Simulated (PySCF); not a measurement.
Question: Give a PBE0-D3(BJ)/def2-SVP geometry of `[O+]#[C-]->[Mo](<-[C-]#[O+])(<-[C-]#[O+])(<-[C-]#[O+])(<-[C-]#[O+])<-[C-]#[O+]` (Mo(CO)6). (Singlet state.)

Answer: 
```xyz
13
C6MoO6 angstrom
Mo     0.0008    0.0000    0.0005
C     -0.0108   -0.0014    2.0533
O     -0.0195   -0.0005    3.1946
C      0.0076    0.0066   -2.0522
O      0.0095    0.0125   -3.1935
C      2.0537    0.0070    0.0067
O      3.1950    0.0087    0.0075
C     -2.0518   -0.0121   -0.0117
O     -3.1930   -0.0207   -0.0204
C     -0.0078    2.0528    0.0057
O     -0.0124    3.1940    0.0096
C      0.0112   -2.0528   -0.0005
O      0.0176   -3.1940    0.0005
```

Orientation and origin are arbitrary. Atoms count from 1 in this order. All 6 C–O bonds measure 1.141 Å. Mo1 (molybdenum bonded to 6 C) is octahedral (the three widest angles are 179.9°, 179.8° and 179.8°, the others run from 89.9° to 90.2°). All 6 C–Mo bonds measure 2.053 Å.

Bonds between heavy atoms (Å): Mo1–C2 2.053, Mo1–C4 2.053, Mo1–C6 2.053, Mo1–C8 2.053, Mo1–C10 2.053, Mo1–C12 2.053, C2–O3 1.141, C4–O5 1.141, C6–O7 1.141, C8–O9 1.141, C10–O11 1.141, C12–O13 1.141.

Level of theory: PBE0-D3(BJ)/def2-SVP geometry optimisation, gas phase, def2 core potentials past Kr in PySCF 2.14.0.

Point group: Oh (tolerance 0.08 Å). No frequency check.

The run took 3.4 min of wall time on AMD EPYC 7R43, one thread, no GPU, shared host with 256 logical CPUs at a one-minute load of 126, and the process peaked at 0.97 GiB of memory. That covers the optimisation of the geometry.
